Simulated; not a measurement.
Reactions of C$_{3}$H$_{9}$BS, SMILES `CC(C)BS`.

Computed with an electronic-structure code on PBE0-D4/def2-TZVP structures; ΔE is electronic, products minus reactants. CBS: MP2 limit from def2 TZ/QZ plus the TZ coupled-cluster correction, frozen cores. This one scheme is used for every species. DFT in def2-TZVPP. For Se outer-core shells are correlated without core-valence functions, which leaves a few kJ/mol of doubt a bond. Scalar relativity is left out up to krypton. One conformer a species, not always the lowest.

```tsv
reaction	CCSD(T)/CBS(def2) (kJ/mol)
`CC(C)BS` + `O[SiH3]` → `[SiH3]OBS` + `CCC`	-120
`CC(C)BS` + `[SiH3][SeH]` → `SB[SiH2][SeH]` + `CCC`	?
`CC(C)BS` + `CO[SiH2]S` → `CO[SiH](C)S` + `CCBS`	-59
`CC(C)BS` + `N[Si](Cl)(Cl)Cl` → `CC(C)N[Si](Cl)(Cl)Cl` + `BS`	49
`CC(C)BS` + `C[NH][AlH][Cl]` → `C[NH][Al]([CH3])[Cl]` + `CCBS`	-46
`CC(C)BS` + H₂ → `BS` + `CCC`	-23
`CC(C)BS` + `NC(N)O` → `COC(N)N` + `CCBS`	?
`CC(C)BS` + `O[SiH2]F` → `F[SiH2]OBS` + `CCC`	?
`CC(C)BS` + `O[Si](F)(F)F` → `CO[Si](F)(F)F` + `CCBS`	56
```

(1) Fill in the missing values. (Best estimate.)

Largest T1 diagnostic: 0.015, for `BS`.

## Answers

(1) The program gave: `CC(C)BS` + `[SiH3][SeH]` → `SB[SiH2][SeH]` + `CCC`: +2.9 kJ/mol; `CC(C)BS` + `NC(N)O` → `COC(N)N` + `CCBS`: +40.2 kJ/mol; `CC(C)BS` + `O[SiH2]F` → `F[SiH2]OBS` + `CCC`: -116.4 kJ/mol.

Wall-clock times of runs on species here: PBE0-D4/def2-TZVP vibrational analysis (18 runs), 0.15 s to 4.3 min each. They ran on 2 to 4 threads of various AMD EPYC, Arm Neoverse and Intel Xeon processors (where recorded), plus one NVIDIA H100 GPU for 2 of the runs. Some shared hosts and GPUs; development build.
